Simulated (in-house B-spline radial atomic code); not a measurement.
Settings and results of a run for Ac+. Method: Dirac-Hartree-Fock, average of configuration, Fermi nucleus of rms radius 5.66974 fm, inside a hard spherical wall at 6.53 bohr. Calculated with a B-spline radial code for spherical atoms.

Command:
```bash
python run_scf.py task.json out
```
Settings (nuclear radius in fm, mass in u):
```
Z                89
configuration    [Xe] 4f14 5d10 6s1 6p6 7s2 7p1
hamiltonian      dirac
method           hf
spin_polarised   False
nucleus          fermi
rms_radius       5.66974
atomic_mass      227.02775
speed_of_light   137.035999084
wall_radius      6.53
```

Output (hartree, bohr):
```
 radial grid: 63 intervals, B-splines of order 8, outer radius 6.53 bohr

 iter        energy (Eh)    residual
    1      -25757.840888    1.46e+00
    2      -25760.073329    9.55e-02
    3      -25760.217946    3.53e-02
    4      -25760.236067    1.52e-02
    5      -25760.238727    3.39e-03
    6      -25760.238940    4.33e-04
    7      -25760.238942    5.47e-05
    8      -25760.238942    1.80e-05
    9      -25760.238942    1.82e-06
   10      -25760.238942    1.29e-07

 total energy                    -25760.23894
 kinetic                           30971.2659
 electron-nucleus                 -65935.7160
 electron-electron                  9204.2111

 first-order corrections (not in the total)
   Gaunt                            37.2375
   retardation                      -3.9367
   frequency dependence             -0.8516
   self-energy                      29.3977
   Uehling                          -6.9776
   Wichmann-Kroll                    0.3572

 orbital      occ     eigenvalue          <r>       <r^2>       <1/r>     <1/r^2>       r_max    small
 1s1/2      2.000     -3951.6261    0.0143322 0.000287323     115.579     35607.9    0.008619  1.18e-01
 2s1/2      2.000      -735.8147    0.0594302  0.00425382     29.0297     5495.64     0.05102  2.76e-02
 2p1/2      2.000      -707.6999    0.0483953   0.0029589       28.94     1743.44     0.03678  2.77e-02
 2p3/2      4.000      -588.1212    0.0581765  0.00412512     21.9193     659.171     0.04529  2.37e-02
 3s1/2      2.000      -186.7868     0.154442   0.0274554     10.6083     1289.44      0.1437  9.45e-03
 3p1/2      2.000      -174.0752     0.145525   0.0248058     10.5039     422.302      0.1334  9.39e-03
 3p3/2      4.000      -146.4700     0.163113   0.0309444     8.66121      162.61      0.1503  8.24e-03
 3d3/2      4.000      -126.2438     0.141182   0.0233999     8.54352     91.8754      0.1161  8.10e-03
 3d5/2      6.000      -120.5953      0.14643   0.0250449     8.15837     82.0102      0.1207  7.80e-03
 4s1/2      2.000       -48.3768     0.337325     0.12851     4.52318     343.466      0.3208  3.35e-03
 4p1/2      2.000       -42.6747     0.336606    0.128983     4.41238     111.387      0.3175  3.25e-03
 4p3/2      4.000       -35.5115     0.370887    0.156288      3.8008     43.8893      0.3499  2.85e-03
 4d3/2      4.000       -26.3265     0.369834    0.157671      3.6101     23.6731       0.339  2.63e-03
 4d5/2      6.000       -24.9879     0.380531    0.166684       3.476     21.1556      0.3487  2.52e-03
 5s1/2      2.000       -11.2334     0.719921    0.578813     1.94868     81.0858      0.6777  9.94e-04
 5p1/2      2.000        -9.0020     0.752056    0.634393     1.84235     25.1226      0.7002  9.13e-04
 5p3/2      4.000        -7.3966     0.826735    0.766085     1.62555     10.0913      0.7685  7.82e-04
 4f5/2      6.000       -12.9024     0.375296     0.16552     3.18087     12.3168      0.3007  2.16e-03
 4f7/2      8.000       -12.5693     0.380723    0.170194     3.13049     11.8919      0.3051  2.11e-03
 5d3/2      4.000        -4.0000     0.941312     1.00578     1.39953     4.67273      0.8419  6.03e-04
 5d5/2      6.000        -3.7602     0.969604      1.0667     1.35063     4.16678      0.8663  5.71e-04
 6s1/2      1.000        -2.2811      1.61565     2.92673     0.81736     16.0656       1.472  2.35e-04
 6p1/2      2.000        -1.4897      1.77508     3.52998    0.734818     4.51732       1.603  1.94e-04
 6p3/2      4.000        -1.2023       1.9862     4.42018    0.643982     1.76263        1.78  1.54e-04
 7s1/2      2.000        -0.4161      3.51078     13.4779    0.361129     3.34557       3.431  5.74e-05
 7p1/2      0.333        -0.2802       3.7967     15.5948    0.326269    0.920809       3.827  4.72e-05
 7p3/2      0.667        -0.2173      3.92043     16.6628    0.318819    0.479038       4.077  4.88e-05
```

Run time, properties included: 1.2 s on 1 thread of Arm Neoverse V2 (shared host).

For the Dirac Hamiltonian the kinetic term is c α·p + (β - 1)c².
